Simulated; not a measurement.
A set of 12 reactions (bond dissociation), with CCSD(T)/CBS values in kJ/mol:

| reaction | ΔE |
| --- | --- |
| `FC(F)[SiH2][SiH3]` → `F[CH]F`• + `[SiH2][SiH3]`• | 339.5 |
| `CC(C)(C)O` → `C[C](C)C`• + `[OH]`• | 426.8 |
| `CBCl` → `C[B]Cl`• + H• | 460.1 |
| `C[O][Mg][NH2]` → `[NH2][Mg]`• + `C[O]`• | 435.3 |
| `FCI` → `[CH2]I`• + F• | 469.1 |
| `[CH3][In]([NH2])[Br]` → Br• + `[CH3][In][NH2]`• | 395.2 |
| `C[NH][GeH3]` → `[GeH3]`• + `C[NH]`• | 355.4 |
| `C[Si](F)(F)F` → F• + `C[Si](F)F`• | 706.8 |
| `CSSCF` → `[CH2]F`• + `CS[S]`• | 270.0 |
| `[GeH3][Br]` → Br• + `[GeH3]`• | 380.6 |
| `C[CH2][GaH][Cl]` → Cl• + `C[CH2][GaH]`• | 475.6 |
| `O[SiH](Cl)Cl` → H• + `[O][SiH](Cl)Cl`• | 551.1 |

Calculated with an electronic-structure code (gas phase, PBE0-D4/def2-TZVP geometries, no zero-point term in ΔE). CBS: MP2 limit from def2 TZ/QZ plus the TZ coupled-cluster correction, frozen cores. This one scheme is used for every species, atoms too. Functionals use def2-TZVPP. B3LYP here is the variant with VWN-RPA as its local correlation; programs differ in this. Open shells (•) are unrestricted, without spin–orbit coupling. Spin–orbit coupling would lower the free atoms: a little for Cl, F; clearly for Br. def2 core potentials past Kr. For Br, Ga, Ge, I, In, Mg outer-core shells are correlated without core-valence functions, so the limit isn't a true one: a few kJ/mol of doubt a bond, and 10 to 20 or more in all where bonds break to atoms. Scalar relativity is left out up to krypton. Each species was taken in one conformer, which may not be the lowest.

Task: Give the mean, mean absolute and largest difference (level minus CCSD(T)/CBS, kJ/mol) for: PBE-D4, B3LYP-D4, ωB97X-V, ωB97M-V, r2SCAN, B3LYP, MP2/def2-TZVPP, SCS-MP2/def2-TZVPP, CCSD/def2-TZVPP, CCSD(T)/def2-TZVPP, MP2/def2-QZVPP, SCS-MP2/def2-QZVPP, HF/CBS(def2), CCSD/CBS(def2). (Best estimate.)

Result: the program gave:
| level | mean | mean absolute | largest |
| --- | --- | --- | --- |
| PBE-D4 | -19.9 | 22.5 | -52.8 |
| B3LYP-D4 | -27.3 | 27.3 | -47.2 |
| ωB97X-V | -9.7 | 9.7 | -30.0 |
| ωB97M-V | -8.8 | 9.5 | -21.5 |
| r2SCAN | -29.9 | 29.9 | -53.8 |
| B3LYP | -34.6 | 34.6 | -50.7 |
| MP2/def2-TZVPP | 5.7 | 9.1 | 22.2 |
| SCS-MP2/def2-TZVPP | -2.1 | 5.8 | -14.1 |
| CCSD/def2-TZVPP | -24.6 | 24.6 | -37.1 |
| CCSD(T)/def2-TZVPP | -16.1 | 16.1 | -30.1 |
| MP2/def2-QZVPP | 14.9 | 16.7 | 29.2 |
| SCS-MP2/def2-QZVPP | 7.6 | 8.1 | 14.5 |
| HF/CBS(def2) | -136.7 | 136.7 | -187.0 |
| CCSD/CBS(def2) | -8.6 | 8.6 | -15.0 |

The largest T1 diagnostic in the set is 0.022, for `CS[S]`• (customary mark 0.045).

CCSD(T)/CBS is a level of theory with its own doubt, and the functionals carry their triple-zeta basis error, so these figures describe this set and don't rank the functionals.

Wall-clock times of runs on species here (2 to 15 atoms): PBE-D4/def2-TZVPP single point (28 runs), 0.61 to 20 s each on 2 to 4 threads; B3LYP-D4/def2-TZVPP single point (28 runs), 0.36 s to 2.3 min each on 2 to 4 threads; wB97X-V/def2-TZVPP single point (28 runs), 0.86 to 47 s each on 2 to 4 threads; MP2/def2-QZVPP single point (23 runs), 3.4 to 57 s each on 2 to 4 threads; CCSD(T)/def2-QZVPP single point (5 runs), 2.7 s to 1.9 min each on 2 threads, plus one NVIDIA H100 GPU for one of the runs; PBE0-D4/def2-TZVP vibrational analysis (24 runs), 2.7 s to 2.8 min each on 2 to 4 threads. They ran on various AMD EPYC, Arm Neoverse and Intel Xeon processors (where recorded). Some hosts and some GPUs were shared, so the times are rough. The program was a development build.
